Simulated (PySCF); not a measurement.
C6H13NSi2.
Atom-mapped SMILES: `[CH3:1][CH2:2][Si@@H:3]1[CH2:4][SiH2:5][C@H:6]1[CH2:7][C:8]#[N:9]`

Definitions: NICS(0) = −σiso at the ring centroid; NICS(1) = −σiso and NICS(1)zz = −σzz at ±1 Å along the ring normal z. Level: GIAO PBE0/pcSseg-1 (PySCF, non-relativistic, gas phase) on the GFN2-xTB geometry, one conformer.

Ring bond lengths (Å), with Mayer bond orders in brackets: Si3–C4 1.925 (0.89), C4–Si5 1.915 (0.93), Si5–C6 1.925 (0.87), C6–Si3 1.930 (0.83).

Problem. Give the NICS values of each ring in ppm.

Solution. 
| ring | type | NICS(0) | NICS(1), two faces | NICS(1)zz, two faces | rms pucker (Å) | centre to ring atoms, mean (Å) |
| --- | --- | --- | --- | --- | --- | --- |
| Si3–C4–Si5–C6 | 4-membered ring with 2 Si; formal bonds all single | -0.3 | -1.4 / -0.9 | 5.3 / 5.1 | 0.04 | 1.36 |

Problem. What do they say, and how far can they be read as aromaticity?

Solution. 
- Si3–C4–Si5–C6: mean NICS(1)zz 5.2 ppm, deshielded. Si3, C4, Si5, C6 have four or more neighbours; no verdict on aromaticity is drawn.

Problem. At the second NICS(1) probe listed for ring Si3–C4–Si5–C6, 1 Å off the ring, what do the in-plane components average?

Solution. The isotropic value is a third of the trace: (3 × -0.9 − (5.1))/2 = -3.9 ppm.

Problem. What are the shieldings of the ring atoms and their hydrogens in the same run (means over atoms taken as equivalent)?

Solution. 
```csv
atoms,environment,σ isotropic (ppm),"principal values of the symmetric part, first atom (ppm)"
Si3,SiH silicon,345.2,"309.5, 345.4, 380.8"
C4,sp3 carbon bound to silicon,194.2,"181.2, 195.7, 205.8"
Si5,SiH2 silicon,383.2,"351.0, 372.3, 426.2"
C6,sp3 carbon bound to silicon,169.6,"146.7, 177.2, 184.8"
H on Si3,Si–H hydrogen,26.87,"24.6, 25.6, 30.4"
H on C4,methylene hydrogen,31.16,"26.9, 27.6, 39.1"
H on C4,methylene hydrogen,31.37,"26.9, 28.9, 38.3"
H on Si5,Si–H hydrogen,26.86,"23.6, 24.5, 32.6"
H on Si5,Si–H hydrogen,27.19,"24.1, 25.5, 32.0"
H on C6,methine hydrogen,30.38,"27.2, 30.2, 33.7"
```

Conformer computed: `[CH3:1][CH2:2][Si@@H:3]1[CH2:4][SiH2:5][C@H:6]1[CH2:7][C:8]#[N:9]`: C1–C2–Si3–C4 -73°, Si5–C6–C7–C8 173°.

Cost: the PBE0/pcSseg-1 NMR shielding run behind this (22 atoms in its input) needed 71 s on one thread of Arm Neoverse V1, with a peak memory of 1 GiB. The host was shared, so the time is rough.
